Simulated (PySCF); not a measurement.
29Si chemical shifts

How the numbers were obtained: coordinates at the GFN2-xTB level, shieldings: GIAO PBE0/pcSseg-1, in PySCF 2.14.0 with density-fitted response routines (no solvent, fast rotation and ring inversion assumed for equivalent nuclei, no relativistic terms, one computed conformer).

Shieldings were converted by a linear fit to measured shifts: 29Si: δ = 279.94 − 0.822σ (rms 8.9 ppm, 72 shifts, 25.8 ppm with the 6 outliers that the fit left out vs TMS, solution or neat liquid). Occasional misses reach two or three times the rms, and more in compound classes unlike the fitted ones.

**Question.** Give the 29Si shifts of `CCS[SiH2][SiH2][SiH2][SiH3]`, `N[Si@]1(O[SiH3])CC[SiH2]N1`, `C=C(C=O)[SiH2]S`, `C/C=C\[Si@@H]1CNC[SiH2]N1`, `C=C[SiH2][C@@](C)(Cl)C#CC`, `N[Si@@H]1CC[Si@@H](N[SiH3])O1`, `S[SiH2]Cc1ccccc1`.

**Answer.** 
```tsv
compound	environment	δ (ppm)
[CH3:1][CH2:2][S:3][SiH2:4][SiH2:5][SiH2:6][SiH3:7]	Si4: silicon bonded to S, Si, 2 H	-46.7
[CH3:1][CH2:2][S:3][SiH2:4][SiH2:5][SiH2:6][SiH3:7]	Si7: silicon bonded to Si, 3 H	-100.3
[CH3:1][CH2:2][S:3][SiH2:4][SiH2:5][SiH2:6][SiH3:7]	Si5: silicon bonded to 2 Si, 2 H	-110.2
[CH3:1][CH2:2][S:3][SiH2:4][SiH2:5][SiH2:6][SiH3:7]	Si6: silicon bonded to 2 Si, 2 H	-115.8
[NH2:1][Si@:2]1([O:3][SiH3:4])[CH2:5][CH2:6][SiH2:7][NH:8]1	Si2: silicon bonded to C, 2 N, O, in a 5-membered ring	-22.6
[NH2:1][Si@:2]1([O:3][SiH3:4])[CH2:5][CH2:6][SiH2:7][NH:8]1	Si7: silicon bonded to C, N, 2 H, in a 5-membered ring	-34.0
[NH2:1][Si@:2]1([O:3][SiH3:4])[CH2:5][CH2:6][SiH2:7][NH:8]1	Si4: silicon bonded to O, 3 H	-43.6
C=C(C=O)[SiH2]S	silicon bonded to C, S, 2 H	-40.9
[CH3:1]/[CH:2]=[CH:3]\[Si@@H:4]1[CH2:5][NH:6][CH2:7][SiH2:8][NH:9]1	Si4: silicon bonded to 2 C, N, H, in a 6-membered ring	-42.9
[CH3:1]/[CH:2]=[CH:3]\[Si@@H:4]1[CH2:5][NH:6][CH2:7][SiH2:8][NH:9]1	Si8: silicon bonded to C, N, 2 H, in a 6-membered ring	-44.8
C=C[SiH2][C@@](C)(Cl)C#CC	silicon bonded to 2 C, 2 H	-30.0
[NH2:1][Si@@H:2]1[CH2:3][CH2:4][Si@@H:5]([NH:6][SiH3:7])[O:8]1	Si2: silicon bonded to C, N, O, H, in a 5-membered ring	-9.5
[NH2:1][Si@@H:2]1[CH2:3][CH2:4][Si@@H:5]([NH:6][SiH3:7])[O:8]1	Si5: silicon bonded to C, N, O, H, in a 5-membered ring	-10.4
[NH2:1][Si@@H:2]1[CH2:3][CH2:4][Si@@H:5]([NH:6][SiH3:7])[O:8]1	Si7: silicon bonded to N, 3 H	-58.6
S[SiH2]Cc1ccccc1	silicon bonded to C, S, 2 H	-28.3
```

Run times: 7 timed runs behind this (PBE0/pcSseg-1 NMR shielding; inputs of 12 to 23 atoms) took 16 s to 1.7 min of wall time each (median 62 s), on one thread of various Arm Neoverse and Intel Xeon processors. The hosts were shared with other jobs, which can slow a run.
